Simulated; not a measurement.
Reactions of `N[SiH2][AlH2]`.

Program: an electronic-structure code. Geometries: PBE0-D4/def2-TZVP. ΔE: electronic, gas phase. CCSD(T)/CBS is the MP2 limit (def2-TZVPP, def2-QZVPP) plus CCSD(T) − MP2 in def2-TZVPP, frozen cores. This one scheme is used for every species, atoms too. Double bonds are as drawn, so ΔE can hold a change between cis and trans. DFT in def2-TZVPP. B3LYP here is the variant with VWN-RPA as its local correlation; programs differ in this. Open shells (•) are unrestricted, without spin–orbit coupling. Spin–orbit coupling would lower the free atoms: a little for Al, Si. For Ge outer-core shells are correlated without core-valence functions, so the limit isn't a true one: a few kJ/mol of doubt a bond, and 10 to 20 or more in all where bonds break to atoms. Scalar relativity is left out up to krypton. Each species was taken in one conformer, which may not be the lowest. Close contacts that the SMILES don't draw, and that count in the energies: O···B 1.68 Å in `BCO`.

```json
{"reaction": "`N[SiH2][AlH2]` + `F/C=C\\S` → `F/C=C/[S][AlH2]` + `N[SiH3]`", "CCSD(T)/CBS(def2) (kcal/mol)": "-27.1"}
{"reaction": "`N[SiH2][AlH2]` → Al• + 6 H• + N• + Si•", "CCSD(T)/CBS(def2) (kcal/mol)": "618.6"}
{"reaction": "`N[SiH2][AlH2]` + HCl → `[AlH2][SiH2]Cl` + NH₃", "CCSD(T)/CBS(def2) (kcal/mol)": "-13.7"}
{"reaction": "`N[SiH2][AlH2]` + CH₃NH₂ → `CN[SiH2]N` + `[AlH3]`", "CCSD(T)/CBS(def2) (kcal/mol)": "?"}
{"reaction": "`N[SiH2][AlH2]` + CH₃NH₂ → `CN[SiH2][AlH2]` + NH₃", "CCSD(T)/CBS(def2) (kcal/mol)": "0.3"}
{"reaction": "`N[SiH2][AlH2]` + `OB[SiH3]` → `OB[SiH2][AlH2]` + `N[SiH3]`", "CCSD(T)/CBS(def2) (kcal/mol)": "-4.5"}
{"reaction": "`N[SiH2][AlH2]` + `BCO` → `BCO[SiH2][AlH2]` + NH₃", "CCSD(T)/CBS(def2) (kcal/mol)": "?"}
{"reaction": "`N[SiH2][AlH2]` + `C=C[SiH2][S][GeH3]` → `C=C[SiH2][S][AlH2]` + `N[SiH2][GeH3]`", "CCSD(T)/CBS(def2) (kcal/mol)": "?"}
{"reaction": "`N[SiH2][AlH2]` + `OC(F)F` → `O[C](F)(F)[AlH2]` + `N[SiH3]`", "CCSD(T)/CBS(def2) (kcal/mol)": "5.4"}
{"reaction": "`N[SiH2][AlH2]` + H–F → `F[SiH2][AlH2]` + NH₃", "CCSD(T)/CBS(def2) (kcal/mol)": "-19.4"}
```

Question: Fill in the missing values. (Best estimate.)

Answer: The calculation gave: `N[SiH2][AlH2]` + CH₃NH₂ → `CN[SiH2]N` + `[AlH3]`: -16.6 kcal/mol; `N[SiH2][AlH2]` + `BCO` → `BCO[SiH2][AlH2]` + NH₃: -9.1 kcal/mol; `N[SiH2][AlH2]` + `C=C[SiH2][S][GeH3]` → `C=C[SiH2][S][AlH2]` + `N[SiH2][GeH3]`: -23.2 kcal/mol.

Largest T1 diagnostic: 0.018, for Al•.

Wall times of runs on species here (2 to 13 atoms): PBE0-D4/def2-TZVPP single point (22 runs), 0.15 to 4.4 s each on 2 to 4 threads, plus one NVIDIA H100 GPU for one of the runs; MP2/def2-QZVPP single point (17 runs), 4.9 to 36 s each on 2 to 4 threads, plus one NVIDIA H100 GPU for one of the runs; PBE0-D4/def2-TZVP relaxation (22 runs), 0.65 to 72 s each on 2 to 4 threads, plus one NVIDIA H100 GPU for one of the runs; PBE0-D4/def2-TZVP vibrational analysis (18 runs), 1.2 s to 2.5 min each on 2 to 4 threads, plus one NVIDIA H100 GPU for one of the runs. They ran on various AMD EPYC and Arm Neoverse processors (where recorded). Some hosts and some GPUs were shared with other jobs. The program was a development build.
